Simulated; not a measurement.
Species: Og. Configuration: [Rn] 5f14 6d10 7s2 7p6 (a chosen configuration; the ground configuration is not known).

All-electron calculation, scalar-relativistic Kohn-Sham, r2SCAN, spin-polarised, spherical densities, finite nucleus; meta-GGA in the generalised Kohn-Sham scheme; Fermi nuclear charge, rms radius 6.14 fm (estimated from 0.836 A^(1/3) + 0.57 fm). Program: a radial shooting solver on a logarithmic mesh with Libxc functionals.

Energy parts (Ry):
total: -108328.8398
kinetic: 151190.3197
electron-nucleus: -295667.4661
Hartree: 37657.8486
exchange-correlation: -1509.5419

Orbitals (lengths in bohr, moments of r in powers of bohr; <r^-3> diverges for s and p1/2; r(max) is where P^2 peaks; r(90%) holds 90 % of the orbital's charge):
1s: occ. 2; eigenvalue (Ry) -16383.52; r(90%) 0.0170; r(max) 0.004485
2s: occ. 2; eigenvalue (Ry) -3434.113; r(90%) 0.0591; r(max) 0.03067
2p: occ. 6; eigenvalue (Ry) -2469.665; <r^-3> 151100; r(90%) 0.0640; r(max) 0.02959
3s: occ. 2; eigenvalue (Ry) -935.0661; r(90%) 0.144; r(max) 0.08994
3p: occ. 6; eigenvalue (Ry) -679.3200; <r^-3> 40800; r(90%) 0.164; r(max) 0.1005
3d: occ. 10; eigenvalue (Ry) -541.2078; <r^-3> 3266; r(90%) 0.157; r(max) 0.08396
4s: occ. 2; eigenvalue (Ry) -276.2541; r(90%) 0.298; r(max) 0.2001
4p: occ. 6; eigenvalue (Ry) -193.6286; <r^-3> 12150; r(90%) 0.343; r(max) 0.2288
4d: occ. 10; eigenvalue (Ry) -141.0297; <r^-3> 925.0; r(90%) 0.363; r(max) 0.2322
4f: occ. 14; eigenvalue (Ry) -94.52151; <r^-3> 216.3; r(90%) 0.353; r(max) 0.1951
5s: occ. 2; eigenvalue (Ry) -76.55222; r(90%) 0.573; r(max) 0.3972
5p: occ. 6; eigenvalue (Ry) -48.86316; <r^-3> 3578; r(90%) 0.675; r(max) 0.4620
5d: occ. 10; eigenvalue (Ry) -29.23871; <r^-3> 247.0; r(90%) 0.767; r(max) 0.5060
5f: occ. 14; eigenvalue (Ry) -11.54487; <r^-3> 45.67; r(90%) 0.908; r(max) 0.5449
6s: occ. 2; eigenvalue (Ry) -16.49428; r(90%) 1.13; r(max) 0.7689
6p: occ. 6; eigenvalue (Ry) -8.39775; <r^-3> 828.2; r(90%) 1.41; r(max) 0.9359
6d: occ. 10; eigenvalue (Ry) -2.72166; <r^-3> 41.24; r(90%) 1.89; r(max) 1.146
7s: occ. 2; eigenvalue (Ry) -2.10087; r(90%) 2.58; r(max) 1.621
7p: occ. 6; eigenvalue (Ry) -0.54400; <r^-3> 95.56; r(90%) 3.96; r(max) 2.263

The highest occupied level is 7p at -7.402 eV. Summed over all electrons, <r^2> = 97.27 bohr^2, which gives a Langevin (diamagnetic) susceptibility term of -77 x 10^-6 cm^3/mol. The density falls to 0.001 e/bohr^3 at r = 4.76 bohr. The electron density at the nucleus is 7.182e+07 e/bohr^3 (large components only).

Cost: the calculation behind this needed 0.42 s of wall time on one thread (processor not recorded).
